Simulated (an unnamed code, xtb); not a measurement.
One start relaxed at several levels (xtb for GFN2-xTB, else the unnamed code in def2-TZVPD; correlated levels with the program's default frozen cores; the unnamed code runs restricted): [SO2(OH)]−, start shape: trigonal planar.

```xyz
5

S     -0.3495     0.3612     0.0685
O     -0.4345     1.5461    -1.0192
O     -1.6315     0.0090     0.9777
O      1.1695    -0.5642     0.2668
H      1.2459    -1.3521    -0.2939
```
Charge -1, spin multiplicity 1.

MP2 started from a stationary point reached with PBE0-D3(BJ)/def2-TZVPD. With GFN2-xTB and PBE0-D3(BJ) the sulfur has already left the plane of the oxygens at the first stationary point, so the lowering from it comes from twisting the OH group out of the mirror plane and is not an inversion barrier. The start has about Cs symmetry (mirror plane through S–O–H), which a relaxation tends to keep; saddle points are then followed down their imaginary modes, and whether a run stops on one can hang on numerical noise. Bonds are judged by distance (1.2 times the sum of covalent radii, 1.32 for bridging hydrogen, 1.5 where pieces are held stiffly; atoms across a flat four-ring of two O, N, S or halogen bridges, and doubly bridged s-block atoms, are not joined).

| level | first stationary point | lowering from it (kcal/mol) | final structure | point group | O–S bonds (Å) | O–H bonds (Å) | lowest mode (cm⁻¹) | rough cost (core-s, shared machine) |
|---|---|---|---|---|---|---|---|---|
| GFN2-xTB | first-order saddle, 118i cm⁻¹ | 0.2 | same bonds, pyramidal, angles summing to 317° | C1 | 1.476 to 1.817 | 0.958 | 141 | - |
| PBE0-D3(BJ) | first-order saddle, 168i cm⁻¹ | 0.3 | same bonds, pyramidal, angles summing to 315° | C1 | 1.473 to 1.726 | 0.967 | 210 | 300 |
| MP2 | first-order saddle, 182i cm⁻¹ | 0.5 | [?] | C1 | [?] | [?] | [?] | 1000 (from a pre-relaxed start) |

Estimate the withheld MP2 entries.


- MP2, final structure: same bonds, pyramidal, angles summing to 314°
- MP2, O–S bonds (Å): 1.479 to 1.752
- MP2, O–H bonds (Å): 0.974
- MP2, lowest mode (cm⁻¹): 213
